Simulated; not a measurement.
An input meant for Be₂I₅⁻ (charge -1, singlet; atoms displaced at random, 0.08 Å in each coordinate).

```yaml
crystal:
  periodic: [false, false, false]
  atoms:
    - {symbol: Be, position_ang: [0.257059, 0.521920, -1.132192]}
    - {symbol: Be, position_ang: [-0.279924, -0.581470, 1.117689]}
    - {symbol: I, position_ang: [-2.004428, 0.787528, -0.009494]}
    - {symbol: I, position_ang: [-1.057336, -1.319717, 3.045693]}
    - {symbol: I, position_ang: [0.403418, -1.857792, -0.798477]}
    - {symbol: I, position_ang: [1.687557, 0.980024, 0.918797]}
    - {symbol: I, position_ang: [0.810282, 1.300771, -2.969086]}
basis:
  gaussian: {orbitals: def2-TZVP, final_grid: {core_spheres: 1, valence_spheres: 1, degree: 5}}
total_charge: -1
hamiltonian: {xc: {name: PBE}}
scf: {omitted_lower_state_checks: [starts]}
output: {forces: true}
```

```sh
$ dft run in.yaml --threads 4 --pin off --events-out ev --progress --plain --max-ram 4787MiB
```

Shortened log:

```
Functional definition: PBE
2117 factors; their error is unknown
mean field evaluation 1: about -41315.3322 eV, gradient 1.2e1 eV
mean field evaluation 2: about -41314.6397 eV, gradient 2.1e1 eV
mean field evaluation 4: about -41315.6236 eV, gradient 1.7e0 eV
mean field evaluation 8: about -41427.3762 eV, gradient 2.4e1 eV
mean field evaluation 16: about -41428.1760 eV, gradient 2.9e-2 eV
mean field -41428.17602711 eV, -1522.4573879699 hartree, gradient 8.9e-5 eV, S^2 0.000000; 0 other end points of the search recorded, 0 dependent functions left out
reference -41428.17605136 eV, -1522.4573888610 hartree; 67, 67 occupied and 221, 221 virtual orbitals, 2117 factors
Total energy: -41428.17605136 eV, -1522.4573888610 hartree
Atom 0 at     0.257059     0.521920    -1.132192 Å, force    -1.978415    -4.212089     8.369830 eV/Å
Atom 1 at    -0.279924    -0.581470     1.117689 Å, force     0.579913     1.019457    -2.952438 eV/Å
Atom 2 at    -2.004428     0.787528    -0.009494 Å, force     2.194732    -0.644734    -0.126466 eV/Å
Atom 3 at    -1.057336    -1.319717     3.045693 Å, force     0.062431    -0.049291     0.222110 eV/Å
Atom 4 at     0.403418    -1.857792    -0.798477 Å, force    -0.541155     2.223469     0.999489 eV/Å
Atom 5 at     1.687557     0.980024     0.918797 Å, force    -1.794973    -0.885266    -0.762935 eV/Å
Atom 6 at     0.810282     1.300771    -2.969086 Å, force     1.477467     2.548453    -5.749590 eV/Å
Dipole moment:     0.079981    -0.098855    -0.206927 e Å
Checks for a lower state left out: starts
```

Q: What is wrong with this run?

A: The integration grid is far too coarse. Self-consistency was reached. The result belongs to that input, not to the species as meant. The highest occupied level of an anion often lies above zero with these methods, and sets without diffuse functions describe the outer electron poorly.

Run time: the calculation behind this (7 atoms in its input) took 5.5 s of wall time on 4 threads of Arm Neoverse V2. The host was shared, and the program was a development build.
